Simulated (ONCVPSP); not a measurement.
Pseudopotential generation for rubidium (Rb): ONCV, PBEsol, scalar-relativistic.

Rb, optimised norm-conserving Vanderbilt (ONCV), made with ONCVPSP 4.0.1 (PBEsol, scalar-relativistic). Core [Ar] 3d10, reference 4s2 4p6 5s0.5 5p0.5. Waves: 4s+5s: rc 2.85 bohr, ncon 4, nbas 8, qcut 4.3 1/bohr, 2 projectors; 4p+5p: rc 2.60 bohr, ncon 4, nbas 7, qcut 5.3 1/bohr, 2 projectors; d scattering state at 0.18 Ha: rc 2.75 bohr, ncon 4, nbas 9, qcut 3.8 1/bohr, 2 projectors, debl 0.9 Ha; f scattering state at 0.16 Ha: rc 2.85 bohr, ncon 3, nbas 7, qcut 4.3 1/bohr, 3 projectors, debl 2.4 Ha. Local part: polynomial inside 1.95 bohr (lpopt 5, dvloc0 1 Ha). Core correction: Teter function, fcfact 4.5, rcfact 1.2.

All-electron outer shells of the reference configuration (PBEsol, scalar-relativistic, ld1.x):

| shell | level (eV) | outermost node (bohr) | outermost maximum (bohr) |
| --- | --- | --- | --- |
| 3d | -104.74 | – | 0.39 |
| 4s | -32.66 | 0.62 | 1.25 |
| 4p | -16.71 | 0.64 | 1.42 |
| 5s | -2.56 | 1.78 | 4.38 |
| 5p | -1.07 | 2.19 | 6.29 |

**Question.** Does the generator finish with these settings?

**Answer.** Yes, a potential is produced and its reference levels are reproduced.

**Question.** Estimate the cutoffs (Ha) at which the residual kinetic energy of the hardest occupied pseudo-wave falls to 1 and 0.1 mHa per electron.

**Answer.** 7.1 Ha and 8.9 Ha. The cutoffs count occupied waves only; projector 3 of the f channel, the hardest unoccupied one, needs 41 Ha at the loose tolerance.

**Question.** What does a ghost test show?

**Answer.** No bound ghost flagged; no localised positive-energy state flagged.

**Question.** Which valence shell sets the plane-wave cutoff?

**Answer.** 4p: 7 Ha for 1 mHa per electron, against 4 Ha for 5p.

**Question.** Tests: 4s2 4p6 5s1 5p0; 4s2 4p6 5s0 5p0; 4s2 4p6 5s0.5 5p0; 4s2 4p6 5s0 5p1. Which has the largest error in its energy relative to the reference configuration, and how large is it?

**Answer.** 4s2 4p6 5s0 5p0, with -0.2 meV (all-electron minus pseudo) on +3.33 eV.

Cost: the ONCVPSP run behind this took 4.2 s of wall time on one thread (processor not recorded).
